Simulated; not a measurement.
**Th(NC)4 in a box, plane waves**

DFT PBE, spin-orbit coupling, plane waves, PAW, molecule in a box. The geometry was relaxed with Gaussian bases (PBE; Th Stuttgart RSC 1997 with ECP60, N def2-SVP, C def2-SVP).

```yaml
crystal:
  lattice:
    - [13.02, 0.0, 0.0]
    - [0.0, 13.02, 0.0]
    - [0.0, 0.0, 13.02]
  atoms:
    - { symbol: Th, position: [0.50016667, 0.50016667, 0.50016667] }
    - { symbol: "N", position: [0.60136866, 0.60136866, 0.60136866] }
    - { symbol: C, position: [0.65471045, 0.65471045, 0.65471045] }
    - { symbol: "N", position: [0.39896467, 0.39896467, 0.60136866] }
    - { symbol: C, position: [0.34562212, 0.34562212, 0.65471045] }
    - { symbol: "N", position: [0.60136866, 0.39896467, 0.39896467] }
    - { symbol: C, position: [0.65471045, 0.34562212, 0.34562212] }
    - { symbol: "N", position: [0.39896467, 0.60136866, 0.39896467] }
    - { symbol: C, position: [0.34562212, 0.65471045, 0.34562212] }
basis:
  ecutwfc: 420
  ecutrho_ratio: 4
kpoints:
  mp_grid: { grid: [1, 1, 1] }
hamiltonian:
  xc: pbe
scf:
  occupations: { method: gaussian, width: 0.01 }
output:
  forces: true
  eigenvalues: true
  populations: true
  hubbard: { sites: [{ species: Th, l: f }] }
  write_density: true
  write_potential: true
  elf: true
  volumetric_format: npy
magnetization:
  noncollinear: true
  spin_orbit: true
```

Command:
```sh
dft run input.yaml --threads 4 --pin off --max-ram 8192MiB --backend cpu --events-out ev --progress --plain --runs-dir out
```
It took 17 s on 4 threads of Arm Neoverse V2 (shared host), peak memory 3.1 GiB.

**Question.** How does the SCF go?

**Answer.** 
```
SCF iter   1: F=—  HF=-15852.859503 eV  |F-HF|=—  |Δ(HF+E_count)|=         —  Δρ=3.54e-2
preconditioner: auto → Resta (q_TF=auto, 1.441 Å⁻¹)  ε∞=1.3  [insulator: Δε(μ)=5.576 eV  Ē_g=8.549 eV  σ=0.010 eV  W_gap=1.00  n_s
spin=Noncollinear: Resta preconditioning applied to the charge; magnetization (m_x, m_y, m_z) channels mix plain (no charge-respon
SCF iter   2: F=—  HF=-15844.106102 eV  |F-HF|=—  |Δ(HF+E_count)|=    8.75e0  Δρ=1.57e-2
SCF iter   3: F=—  HF=-15843.019923 eV  |F-HF|=—  |Δ(HF+E_count)|=    1.09e0  Δρ=8.25e-3
...
SCF iter   6: F=—  HF=-15842.743819 eV  |F-HF|=—  |Δ(HF+E_count)|=   1.18e-3  Δρ=3.41e-4
SCF iter   7: F=—  HF=-15842.743110 eV  |F-HF|=—  |Δ(HF+E_count)|=   7.08e-4  Δρ=8.24e-5
SCF iter   8: F=—  HF=-15842.743113 eV  |F-HF|=—  |Δ(HF+E_count)|=   2.76e-6  Δρ=1.93e-5
SCF iter   9: F=—  HF=-15842.743070 eV  |F-HF|=—  |Δ(HF+E_count)|=   4.34e-5  Δρ=6.22e-6
SCF iter  10: F=-15842.743069 eV  HF=-15842.743069 eV  |F-HF|=4.30e-9  |Δ(HF+E_count)|=   6.39e-7  Δρ=5.36e-7
```

**Question.** Which levels lie next to the highest filled one (eV, counted from it)?

**Answer.** Filled: -1.74, -1.74, -0.10, -0.10, -0.04, -0.04, 0.00, 0.00, 0.00, 0.00. Empty: 3.37, 3.37, 3.45, 3.45, 3.45, 3.45, 3.85, 3.85.

**Question.** How is the f shell of Th1 filled?

**Answer.** Natural occupations, full = 1; spinor: 0.03, 0.03, 0.03, 0.03, 0.03, 0.03, 0.04, 0.04, 0.04, 0.04, 0.04, 0.04, 0.07, 0.07; in all 0.54 e. Spin moment (0.00, 0.00, 0.00) μB, orbital moment (0.00, 0.00, 0.00) μB.

**Question.** What forces are left at this geometry, relaxed with Gaussian bases (eV/Å)?

**Answer.** 
```
Th   0.00  0.00  0.00
N    0.53  0.53  0.53
C   -0.52 -0.52 -0.52
N   -0.53 -0.53  0.53
C    0.52  0.52 -0.52
N    0.53 -0.53 -0.53
C   -0.52  0.52  0.52
N   -0.53  0.53 -0.53
C    0.52 -0.52  0.52
```

No other spin state of this charge was computed.
